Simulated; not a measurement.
C₄H₁₁O₂Si, charge +1, singlet, at a GFN2-xTB geometry (a state made from the parent by changing its charge); MP2/STO-3G.

Input for the program:
Input:
```yaml
crystal:
  periodic: [false, false, false]
  atoms:
    - {symbol: C, position_ang: [-3.19521587, -0.60494628, 0.66466912]}
    - {symbol: C, position_ang: [-2.26550073, 0.58717665, 0.62155420]}
    - {symbol: O, position_ang: [-0.93304060, 0.22648913, 0.25259451]}
    - {symbol: Si, position_ang: [0.06421976, -0.90132137, -0.14547368]}
    - {symbol: O, position_ang: [1.55503957, -0.61838436, -0.46308769]}
    - {symbol: C, position_ang: [2.64157118, 0.29690066, -0.59229645]}
    - {symbol: C, position_ang: [2.24103165, 1.71853215, -0.26381284]}
    - {symbol: H, position_ang: [-4.18921484, -0.27219924, 0.94951806]}
    - {symbol: H, position_ang: [-3.25926711, -1.07943908, -0.31181953]}
    - {symbol: H, position_ang: [-2.85456317, -1.33328479, 1.39696161]}
    - {symbol: H, position_ang: [-2.59858480, 1.32259863, -0.11537992]}
    - {symbol: H, position_ang: [-2.19279279, 1.06831552, 1.60037203]}
    - {symbol: H, position_ang: [-0.17673049, -2.30491481, -0.28565975]}
    - {symbol: H, position_ang: [2.99203041, 0.21099676, -1.62427346]}
    - {symbol: H, position_ang: [3.42358176, -0.06176726, 0.08221631]}
    - {symbol: H, position_ang: [3.10439330, 2.36799559, -0.37555775]}
    - {symbol: H, position_ang: [1.45964718, 2.06115765, -0.93754495]}
    - {symbol: H, position_ang: [1.88511500, 1.78822288, 0.76105998]}
basis:
  gaussian:
    orbitals: STO-3G
total_charge: 1
magnetization: {spin_polarized: false}
correlation: {method: mp2}
```

Output, abridged:

```
Functional definition: HF
680 factors; integrals over basis functions are off by at most 4.0e-5 eV
mean field evaluation 1: about -16028.4396 eV, gradient 3.1e1 eV
mean field evaluation 2: about -16028.8019 eV, gradient 3.1e1 eV
mean field evaluation 4: about -16032.3354 eV, gradient 1.8e0 eV
mean field evaluation 8: about -16032.3482 eV, gradient 1.9e-4 eV
mean field -16032.34824669 eV, -589.1779309498 hartree, gradient 2.0e-6 eV, S^2 0.000000; 0 other end points of the search recorded, 0 dependent functions left out
11 core orbitals not correlated
reference -16032.34824669 eV, -589.1779309498 hartree; 21, 21 occupied and 18, 18 virtual orbitals, 680 factors
second order -9.00058342 eV of doubles, -0.00000000 eV of singles
Total energy: -16041.34883011 eV, -589.5086962897 hartree
```
